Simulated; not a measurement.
# Ligand exchange: C2H6AlBr + C4H8 → C3H9Al + C3H5Br

Species: C2H6AlBr `C[CH2][AlH][Br]`, singlet; C4H8 (1-butene) `C=CCC`, singlet; C3H9Al `C[CH2][AlH][CH3]`, singlet; C3H5Br (allyl bromide) `C=CCBr`, singlet. The partners trade Br for CH3: Al–Br and C–CH3 bonds give way to Al–CH3 and C–Br.

Shapes, held fixed at every level: PBE0-D4/def2-TZVP. Flexible molecules stand in one conformer, not always the lowest. Programs: an electronic-structure code. The zero-point and thermal change to 298 K, harmonic and unscaled (PBE0-D4/def2-TZVP), is -8.1 kJ/mol.

```json
{"level": "SPW92/def2-TZVPP", "kind": "LDA", "ΔH(298 K) (kJ/mol)": "+171.1", "less CCSD(T)/def2-TZVPP": "-5.1"}
{"level": "PBE-D4/def2-TZVPP", "kind": "GGA", "ΔH(298 K) (kJ/mol)": "+166.0", "less CCSD(T)/def2-TZVPP": "-10.2"}
{"level": "wB97X-V/def2-TZVPP", "kind": "range-separated hybrid", "ΔH(298 K) (kJ/mol)": "+177.8", "less CCSD(T)/def2-TZVPP": "+1.6"}
{"level": "MP2/def2-SVP", "kind": "perturbation theory", "ΔH(298 K) (kJ/mol)": "+199.1", "less CCSD(T)/def2-TZVPP": "+22.9"}
{"level": "MP2/def2-TZVPP", "kind": "perturbation theory", "ΔH(298 K) (kJ/mol)": "+179.1", "less CCSD(T)/def2-TZVPP": "+2.9"}
{"level": "CCSD(T)/def2-SVP", "kind": "coupled cluster or CI", "ΔH(298 K) (kJ/mol)": "+196.2", "less CCSD(T)/def2-TZVPP": "+20.0"}
{"level": "CCSD(T)/def2-TZVPP", "kind": "coupled cluster or CI", "ΔH(298 K) (kJ/mol)": "+176.2", "less CCSD(T)/def2-TZVPP": "0.0"}
```

The highest level, CCSD(T)/def2-TZVPP, gives ΔH(298 K) = +176.2 kJ/mol; the levels span +166.0 to +199.1. The column of differences is taken from that level and isn't an error. No measured value is set beside it here. Relativity is left out for Br. Outer-core shells of Br are correlated in most correlated rows, in sets that cover them unevenly.

Time and hardware: 24 timed runs behind this (inputs of 9 to 13 atoms) took 0.75 s to 2 min of wall time each (median 3.3 s), on 2 to 4 threads of Intel Xeon Platinum 8488C or Intel Xeon at 2.8 GHz (where recorded). Of these: PBE-D4/def2-TZVPP single point (4 runs), 1.4 to 2 s each; PBE0-D4/def2-TZVP vibrational analysis (4 runs), 70 s to 2 min each. The times give a sense of scale, and aren't a controlled comparison. Some hosts were shared, so the times are rough. The program was a development build.
